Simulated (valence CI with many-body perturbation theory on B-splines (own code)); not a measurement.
Db82+: magnetic and hyperfine properties of the levels

Calculated by valence CI with perturbative core correlation (CI+MBPT): five valence electrons over a frozen Dirac-Fock core [Ar], a basis of 7 s, 7 p, 8 d, 6 f, 4 g, 1 h functions for each j, with the one-electron correlation potential Σ1 (screened to all orders), the two-electron term Σ2, the three-electron term Σ3, Breit, model QED; selected single and double excitations, second order for the rest, scaled by the run's own slope (own B-spline code, finite nucleus).

The last digits are not significant, and no measured levels were compared; by estimate large intervals hold to a few tenths of a per cent, small ones and those within an open d or f shell to about a per cent. Excitations out of the core, of the other parity, are not computed and may begin above about 405 eV (a cautious bound); beyond it only levels of the ground parity were kept, without lifetimes. Only levels of the ground parity were solved; by the run's estimate the other parity begins above the list, which can be wrong where configurations are misplaced.

A/g_I is the dipole constant over the nuclear g factor μ/I (μ in nuclear magnetons, uniformly magnetised nucleus), B/Q the quadrupole constant per barn. Both hold the static response of the core; the bare values leave it out. Large factors of s and p1/2 electrons are usually good to 5 to 10 %; those of open d and f shells near neutrality can be off by tens of per cent, and small factors of p3/2, d and f electrons come from cancelling terms and can be off by a factor of two or in sign, in half-filled shells by more. B is blank for J = 1/2, where it vanishes, and for nearly pure S terms. Energies count from the lowest level.

Levels are named by their leading jj configuration (3d3/2^4 stands for four electrons in 3d with j = 3/2), which in mixed levels can hold well under half, so a name can repeat and another be missing. Letters in brackets count levels of one name in rising energy.

| Level | E (eV) | g | A/g_I (MHz) | A/g_I bare | B/Q (MHz/b) | B/Q bare |
| --- | --- | --- | --- | --- | --- | --- |
| (3d3/2^4 3d5/2) J=5/2 | 0.00 | 1.195 | 131000 | 135000 | 279000 | 278000 |
| (3d3/2^3 3d5/2^2) J=5/2 [a] | 349.58 | 1.289 | 71500 | 75900 | 82400 | 81400 |
| (3d3/2^3 3d5/2^2) J=11/2 | 363.75 | 1.070 | 200000 | 203000 | -53200 | -55100 |
| (3d3/2^3 3d5/2^2) J=7/2 [a] | 364.84 | 1.148 | 149000 | 152000 | 291000 | 290000 |
| (3d3/2^3 3d5/2^2) J=3/2 [a] | 370.16 | 1.078 | 205000 | 207000 | 243000 | 243000 |
| (3d3/2^3 3d5/2^2) J=9/2 | 375.36 | 1.108 | 176000 | 178000 | 309000 | 308000 |
| (3d3/2^3 3d5/2^2) J=5/2 [b] | 383.38 | 1.104 | 180000 | 183000 | -35500 | -35200 |
| (3d3/2^3 3d5/2^2) J=7/2 [b] | 389.33 | 1.041 | 219000 | 221000 | -334000 | -333000 |
| (3d3/2^3 3d5/2^2) J=1/2 | 394.21 | 1.653 | -121000 | -112000 |  |  |
| (3d3/2^3 3d5/2^2) J=3/2 [b] | 423.02 | 0.802 | 355000 | 355000 | -351000 | -351000 |
| (3d3/2^2 3d5/2^3) J=5/2 [a] | 713.41 | 1.329 | 38700 | 43300 | 6180 | 6200 |
| (3d3/2^2 3d5/2^3) J=11/2 | 723.95 | 1.078 | 193000 | 195000 | 1630 | 1670 |
| (3d3/2^2 3d5/2^3) J=7/2 [a] | 726.54 | 1.194 | 122000 | 126000 | -3660 | -3670 |
| (3d3/2^2 3d5/2^3) J=9/2 [a] | 728.24 | 1.126 | 164000 | 167000 | -10300 | -10300 |
| (3d3/2^2 3d5/2^3) J=13/2 | 729.15 | 1.050 | 210000 | 212000 | 54.7 | 75.4 |
| (3d3/2^2 3d5/2^3) J=1/2 [a] | 740.70 | 0.375 | 621000 | 617000 |  |  |
| (3d3/2^2 3d5/2^3) J=5/2 [b] | 741.71 | 1.009 | 235000 | 237000 | -7890 | -7810 |
| (3d3/2^2 3d5/2^3) J=3/2 [a] | 741.92 | 1.137 | 158000 | 161000 | 258 | 170 |
| (3d3/2^2 3d5/2^3) J=9/2 [b] | 748.61 | 1.077 | 193000 | 196000 | 2560 | 2570 |
| (3d3/2^2 3d5/2^3) J=7/2 [b] | 751.94 | 0.963 | 263000 | 264000 | -2290 | -2290 |
| (3d3/2^2 3d5/2^3) J=3/2 [b] | 756.34 | 0.851 | 330000 | 331000 | 11100 | 11200 |
| (3d3/2^2 3d5/2^3) J=5/2 [c] | 758.57 | 1.036 | 218000 | 220000 | 6020 | 5920 |
| (3d3/2^2 3d5/2^3) J=7/2 [c] | 766.87 | 1.009 | 235000 | 237000 | 2120 | 2090 |
| (3d3/2^2 3d5/2^3) J=1/2 [b] | 768.80 | 1.715 | -190000 | -182000 |  |  |
| (3d3/2^2 3d5/2^3) J=9/2 [c] | 780.89 | 1.093 | 184000 | 187000 | 28600 | 28600 |
| (3d3/2^2 3d5/2^3) J=3/2 [c] | 807.19 | 1.160 | 144000 | 147000 | -24400 | -24500 |

Run time: the calculation behind this took 38 s of wall time on one thread of Intel Xeon at 2.3 GHz. The host was shared with other jobs, which can slow a run.
